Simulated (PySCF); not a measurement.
Atom-mapped SMILES (the numbers label the heavy atoms): `[O:1]=[P:2]([OH:3])([OH:4])[c:5]1[cH:6][cH:7][c:8]([Cl:9])[cH:10][cH:11]1` (H(Xn): hydrogen on atom n).

[PySCF 2.14: NMR shieldings at PBE0/pcSseg-1/GIAO; coordinates at the GFN2-xTB level; in vacuum; non-relativistic Hamiltonian; averaged over atoms made equivalent by symmetry, fast rotation or ring inversion; one computed conformer]

Scale: TMS for ¹³C (σ = 186.93 ppm), ¹H (σ = 31.72 ppm); ¹⁷O (σ = 336.08 ppm) vs H2O; ³¹P (σ = 318.38 ppm) against H3PO4; ³⁵Cl (σ = 949.78 ppm) against HCl (reference shieldings calculated alike).

| atoms | nucleus | count | δ (ppm) |
| --- | --- | --- | --- |
| H(C7)/H(C10) | ¹H | 2 | 7.69 |
| O3/O4 | ¹⁷O | 2 | ? |
| C8 | ¹³C | 1 | 150.5 |
| H(O3)/H(O4) | ¹H | 2 | 3.49 |
| C6/C11 | ¹³C | 2 | 136.9 |
| O1 | ¹⁷O | 1 | 148.6 |
| H(C6)/H(C11) | ¹H | 2 | 8.01 |
| C7/C10 | ¹³C | 2 | ? |
| C5 | ¹³C | 1 | 134.3 |
| P2 | ³¹P | 1 | 18.8 |
| Cl9 | ³⁵Cl | 1 | ? |

Fill in the missing shifts.

## Answers


- C7/C10: 134.3 ppm, aromatic CH; the aromatic region
- O3/O4: 124.1 ppm, oxygen bonded to P, H
- Cl9: 251 ppm, chlorine bonded to C

The OH or NH signal is concentration- and solvent-dependent in practice; the value given is the gas-phase one. Carbons that carry Cl, above all several Cl atoms, come out too deshielded, partly because spin–orbit coupling is missing. Shifts are as computed. Against solution values, carbons near 30 ppm lie about +3 ppm off and those near 130 ppm about +5 ppm; carbons on Cl a further +6 ppm. Of 1211 compounds with measured shifts, 218 miss one by over three times the rms of a fit or turn the order of signals round; such compounds aren't used in these exercises. Experimental scales use liquid or dissolved standards, which lie at an offset from isolated H2O (liquid H2O: subtract about 36 ppm) and H3PO4.

Time and hardware: the PBE0/pcSseg-1 NMR shielding run behind this (17 atoms in its input) took 58 s on one thread (processor not recorded).
